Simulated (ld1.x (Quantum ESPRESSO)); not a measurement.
## Transferability test, RRKJ potential for nobelium (No)

| Property | Result |
| --- | --- |
| Element | nobelium |
| Generator | ld1.x (Quantum ESPRESSO) 7.5 |
| Type | norm-conserving RRKJ (Kleinman–Bylander form) |
| Functional | PBEsol |
| Relativity | fully relativistic |
| Frozen core | [Xe] 4f14 5d10 6s2 |
| Valence charge | 22 |
| Reference configuration | 5f14 6p6 6d0 7s0.5 7p0 (charge +1.5) |
| Partial waves | 6p (bound): rc 2.00 bohr; 6d (bound, empty): rc 3.85 bohr; 5f (bound): rc 1.45 bohr; 7s (bound): rc 2.30 bohr |
| Local potential | the s channel |
| Core correction | none |

Open shells are filled in proportion to 2j + 1 (rel_dist='average').

Energies are relative to the spin-unpolarised reference configuration 5f14 6p6 6d0 7s0.5 7p0; without spin polarisation the order of configurations can differ from experiment.

**Question.** Give the all-electron excitation energy and the error of the potential for: 5f14 6p6 6d0 7s2 7p0; 5f14 6p6 6d0 7s1 7p0; 5f14 6p6 6d0 7s0 7p0; 5f13 6p6 6d0 7s0 7p0; 5f14 6p6 6d1 7s1 7p0; 5f14 6p6 6d0 7s1 7p1; 5f14 6p6 6d0 7s0 7p1.

**Answer.**

```tsv
valence configuration	charge	ΔE all-electron (eV)	error AE − PS (meV)
5f14 6p6 6d0 7s2 7p0	0	-12.587	+12
5f14 6p6 6d0 7s1 7p0	+1	-5.655	+1.4
5f14 6p6 6d0 7s0 7p0	+2	7.213	+0.6
5f13 6p6 6d0 7s0 7p0	+3	35.563	-489
5f14 6p6 6d1 7s1 7p0	0	-8.726	+21
5f14 6p6 6d0 7s1 7p1	0	-9.086	-171
5f14 6p6 6d0 7s0 7p1	+1	-1.043	-317
```

ld1.x printed “convergence not achieved” for 4 of the counted tests; their residual had stalled under 1e-8, short of the target of 1e-14.

Cost: the calculation behind this took 6.8 s of wall time on one thread (processor not recorded).
